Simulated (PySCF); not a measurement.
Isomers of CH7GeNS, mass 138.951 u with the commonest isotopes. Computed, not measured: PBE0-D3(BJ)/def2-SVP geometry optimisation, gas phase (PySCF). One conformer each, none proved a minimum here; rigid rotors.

Problem. Order these by out-of-plane moment Σ m c² = (Ia + Ib − Ic)/2, smallest first.
A. `[NH2:1][CH2:2][GeH2:3][SH:4]` with H–N1–C2–Ge3 165° and -75°, N1–C2–Ge3–S4 -43°, C2–Ge3–S4–H 22°
B. `[CH3:1][NH:2][GeH2:3][SH:4]` with C1–N2–Ge3–S4 56°, N2–Ge3–S4–H 70°
C. `[CH3:1][S:2][GeH2:3][NH2:4]` with C1–S2–Ge3–N4 -55°, S2–Ge3–N4–H 162° and -68°

Solution. A (10.45 u·Å²), B (12.55 u·Å²), C (18.69 u·Å²).

Problem. Order these by rotational constant A, smallest first.
A. `[CH3:1][S:2][GeH2:3][NH2:4]` with C1–S2–Ge3–N4 -55°, S2–Ge3–N4–H 162° and -68°
B. `[CH3:1][NH:2][GeH2:3][SH:4]` with C1–N2–Ge3–S4 56°, N2–Ge3–S4–H 70°
C. `[NH2:1][CH2:2][GeH2:3][SH:4]` with H–N1–C2–Ge3 165° and -75°, N1–C2–Ge3–S4 -43°, C2–Ge3–S4–H 22°

Solution. C (4169 MHz), B (5291 MHz), A (5990 MHz).

Problem. Order these by dipole moment, smallest first.
A. `[NH2:1][CH2:2][GeH2:3][SH:4]` with H–N1–C2–Ge3 165° and -75°, N1–C2–Ge3–S4 -43°, C2–Ge3–S4–H 22°
B. `[CH3:1][S:2][GeH2:3][NH2:4]` with C1–S2–Ge3–N4 -55°, S2–Ge3–N4–H 162° and -68°
C. `[CH3:1][NH:2][GeH2:3][SH:4]` with C1–N2–Ge3–S4 56°, N2–Ge3–S4–H 70°

Solution. C (1.85 D), B (2.08 D), A (3.76 D).

```csv
SMILES,point group,Ia (u·Å²),Ib (u·Å²),Ic (u·Å²),κ,μa (D),μb (D),μc (D)
C[NH][GeH2][SH],C1,95.52,219.34,289.75,-0.68,1.22,0.01,1.39
C[S][GeH2][NH2],C1,84.37,218.79,265.79,-0.80,1.56,1.36,0.18
N[CH2][GeH2][SH],C1,121.24,178.30,278.63,-0.13,3.75,0.22,0.16
```

Timing: 3 timed runs behind this (PBE0-D3(BJ)/def2-SVP geometry optimisation; inputs of 11 atoms) needed 30 to 39 s of wall time each, on one thread of Arm Neoverse V2 (where recorded). Some hosts were shared, so the times are rough.
